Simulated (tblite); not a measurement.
Calculated harmonic vibrations of the isolated species, GFN2-xTB (tblite), most abundant isotopes, no scaling. The method is semi-empirical: single wavenumbers can be off by several per cent or more. Modes of hydrogen on silicon can be 10 to 20 % off. One conformer each. Thermal functions are those of the rigid rotor and harmonic oscillator, without mixing of conformers.

Question: Order these by their heat capacity Cp at 200 K, highest first (cal/(mol K)).
A. `O=S(=O)([O-])[C@@H]1C[C@@H]1C(F)F`
B. `C[C@]1(S(C)(=O)=O)CCC1=S`
C. `FC(C/C(F)=C(\C#N)C)(F)F`
D. `C=C/N=C/[C@@H]([SiH3])C(F)(F)F`
E. `C#C[C@@H](C#N)[S@](=O)[O-]`

Answer: D (34.0), B (33.4), C (32.3), A (27.2), E (25.5).

```csv
SMILES,atoms,mass (u),symmetry number,modes under 300 cm⁻¹,ZPE (kcal/mol),S translation (cal/(mol K)),S rotation,S vibration,S,Cp
C=C/N=C/[C@@H]([SiH3])C(F)(F)F,18,167.04,1,9,73.0,39.3,29.5,26.5,95.3,34.0
C[C@]1(S(C)(=O)=O)CCC1=S,20,178.01,1,10,94.8,39.5,28.9,22.1,90.5,33.4
C/C(C#N)=C(\F)CC(F)(F)F,16,167.04,1,9,63.3,39.3,29.2,25.7,94.2,32.3
O=S(=O)([O-])[C@@H]1C[C@@H]1C(F)F,15,170.99,1,6,59.2,39.4,28.6,17.3,85.3,27.2
C#C[C@@H](C#N)[S@](=O)[O-],10,127.98,1,6,31.6,38.5,27.7,17.3,83.4,25.5
```

Entropies and Cp are for 200 K and 1 bar.

Cost: 4 of the runs behind this (GFN2-xTB harmonic vibrations; inputs of 10 to 20 atoms) took 0.23 to 1.1 s of wall time each, on one thread of various Arm Neoverse and Intel Xeon processors. The hosts were shared, so the times are rough.
